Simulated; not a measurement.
Reaction (substitution at a C–C bond): `C=C(C)CC(C)(C)C` + `[SiH3]S` → `C=C(C)S[SiH3]` + `CC(C)(C)C`

Program: an electronic-structure code. Geometries: PBE0-D4/def2-TZVP. ΔE: electronic, gas phase. CCSD(T)/CBS is the MP2 limit (def2-TZVPP, def2-QZVPP) plus CCSD(T) − MP2 in def2-TZVPP, frozen cores. Each species was taken in one conformer, which may not be the lowest.

`C=C(C)CC(C)(C)C`:

```xyz
24

C     1.530   -1.752   -0.984
C     1.409   -0.463   -0.677
C     2.559    0.314   -0.116
C     0.131    0.292   -0.924
C    -0.929    0.260    0.201
C    -2.061    1.197   -0.210
C    -0.349    0.730    1.532
C    -1.484   -1.150    0.370
H     0.714   -2.308   -1.433
H     2.453   -2.293   -0.803
H     2.855    1.104   -0.815
H     3.425   -0.323    0.065
H     2.294    0.813    0.820
H    -0.346   -0.095   -1.830
H     0.374    1.342   -1.124
H    -2.861    1.192    0.535
H    -2.494    0.893   -1.168
H    -1.704    2.225   -0.314
H     0.426    0.050    1.891
H    -1.134    0.769    2.293
H     0.083    1.732    1.448
H    -1.936   -1.509   -0.560
H    -0.700   -1.853    0.658
H    -2.255   -1.166    1.145
```

`[SiH3]S`:

Z-matrix (Å, degrees):
```
Si
S 1 2.137
H 1 1.485 2 111.6
H 1 1.485 2 111.6 3 -122.0
H 1 1.482 2 104.8 3 119.0
H 2 1.344 1 94.7 3 60.9
```

`C=C(C)S[SiH3]`:

```xyz
13

C    -0.464    1.226    1.146
C    -0.440   -0.023    0.695
C    -1.630   -0.754    0.171
S     1.083   -0.969    0.727
Si    1.903   -0.160   -1.065
H    -1.389    1.794    1.140
H     0.424    1.711    1.531
H    -2.521   -0.125    0.203
H    -1.461   -1.077   -0.860
H    -1.813   -1.658    0.759
H     2.271    1.269   -0.897
H     3.116   -0.959   -1.374
H     0.921   -0.273   -2.176
```

`CC(C)(C)C`:

```xyz
17

C     1.460   -0.442   -0.025
C     0.000    0.000    0.000
C    -0.516    0.134   -1.430
C    -0.111    1.346    0.709
C    -0.833   -1.038    0.746
H     1.570   -1.406   -0.530
H     2.082    0.286   -0.554
H     1.856   -0.548    0.989
H    -1.562    0.452   -1.442
H    -0.448   -0.818   -1.963
H     0.066    0.873   -1.989
H    -1.150    1.688    0.743
H     0.477    2.112    0.195
H     0.253    1.280    1.739
H    -1.887   -0.746    0.779
H    -0.485   -1.155    1.776
H    -0.772   -2.015    0.258
```

```
          species  CCSD(T)/def2-TZVPP energy (Eh)
`C=C(C)CC(C)(C)C`                      -313.89445
        `[SiH3]S`                      -689.20524
  `C=C(C)S[SiH3]`                      -805.69486
      `CC(C)(C)C`                      -197.40271
```

Q: Work out ΔE.

A: ΔE = (-805.69486) + (-197.40271) − (-313.89445) − (-689.20524) = 0.00212 Eh = +5.6 kJ/mol. CCSD(T)/CBS gives +2.8 kJ/mol.

Largest T1 diagnostic among the species: 0.011.

From PBE to PBE0 (25 % exact exchange), in def2-TZVPP and without D4, ΔE moves by +3.6 kJ/mol. In def2-TZVPP, CCSD(T) changes the Hartree–Fock value by +7.2 kJ/mol (the triples alone add −0.8 kJ/mol) and MP2 changes it by +3.8 kJ/mol. The D4 term adds +3.6 kJ/mol with B3LYP and +2.9 kJ/mol with PBE0; it sums over pairs of atoms, weighted by their polarisabilities, and B3LYP, whose exchange is more repulsive, gets the larger term.

B3LYP here is the variant with VWN-RPA as its local correlation; programs differ in this.

Wall-clock times of runs on species here (6 to 24 atoms): PBE0-D4/def2-TZVPP single point (4 runs), 2.4 to 15 s each on 2 to 4 threads, plus one NVIDIA H100 GPU for 2 of the runs; PBE0-D4/def2-TZVP relaxation (4 runs), 7.5 s to 1.7 min each on 2 to 4 threads, plus one NVIDIA H100 GPU for 2 of the runs; PBE0-D4/def2-TZVP vibrational analysis, 28 s on 2 threads; MP2/def2-QZVPP single point (4 runs), 5.5 to 46 s each on 2 to 4 threads, plus one NVIDIA H100 GPU for 2 of the runs; CCSD(T)/def2-TZVPP single point (4 runs), 8 s to 4.2 min each on 2 to 4 threads, plus one NVIDIA H100 GPU for 2 of the runs. They ran on AMD EPYC 7R13 or Arm Neoverse V1 (where recorded). Some hosts and some GPUs were shared with other jobs. The program was a development build.
